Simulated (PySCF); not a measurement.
**Heavy-atom effects in `[H][Tc](<-[C-]#[O+])(<-[C-]#[O+])(<-[C-]#[O+])(<-[C-]#[O+])<-[C-]#[O+]`, C$_{5}$HO$_{5}$Tc**

Cartesian coordinates in Å; atom numbers follow the order of the lines, from 1:
```xyz
12

Tc    0.011   -0.007    0.088
H     0.000   -0.007    1.793
C     0.015   -0.007   -1.896
O     0.012   -0.008   -3.039
C     1.984    0.013    0.291
O     3.110    0.024    0.462
C    -1.964   -0.026    0.273
O    -3.091   -0.036    0.436
C    -0.010    1.962    0.313
O    -0.021    3.084    0.510
C     0.030   -1.977    0.311
O     0.040   -3.099    0.508
```

Level of theory for the GIAO shieldings: PBE0/pcSseg-1 (x2c-TZVPall-2c with s functions decontracted on Tc), isolated molecule, Gaussian nuclear model, structure from PBE0-D3(BJ)/def2-SVP (PySCF 2.14 with density-fitted X2C routines).

Equivalent atoms are averaged.

Isotropic shieldings, spin-free X2C:
| atoms | σ (ppm) |
| --- | --- |
| Tc1 | 964 |
| O4 | -89.1 |
| O6/O8/O10/O12 | -96.4 |
| C3 | -31.5 |
| C5/C7/C9/C11 | -34.2 |
| H2 | 35.70 |

(1) Give the shieldings of the two-component calculation and the changes.

(2) How much does spin–orbit coupling lower the total energy, and what happens to the HOMO–LUMO gap?

Results:

(1) 
| atoms | place against the nearest atom past Zn | spin change | σ, full (ppm) |
| --- | --- | --- | --- |
| Tc1 | itself | +491 | 1456 |
| O4 | 2 bonds away | +0.6 | -88.5 |
| O6/O8/O10/O12 | 2 bonds away | +0.8 | -95.7 |
| C3 | bonded | +8.1 | -23.4 |
| C5/C7/C9/C11 | bonded | +8.2 | -26.0 |
| H2 | bonded | +0.97 | 36.66 |

Spin change: spin–orbit X2C less spin-free X2C; at a heavy nucleus it also holds the spin-dependent field terms, which shield all compounds of the element alike (a few ppm at F already). Among H and C the largest spin change is at C5/C7/C9/C11 (bonded): shielded by 8.2 ppm, so its chemical shift falls against a spin-free estimate.

(2) With screened-nuclear spin–orbit coupling the energy falls by 8.4 eV, nearly all of it in the cores of the heavy atoms; the gap goes from 6.25 to 6.21 eV.

Of two timed runs behind this (inputs of 12 atoms), the shorter took 1.9 min of wall time and the longer 7 min, on one thread of Intel Xeon Platinum 8488C. The hosts were shared, so the times are rough.
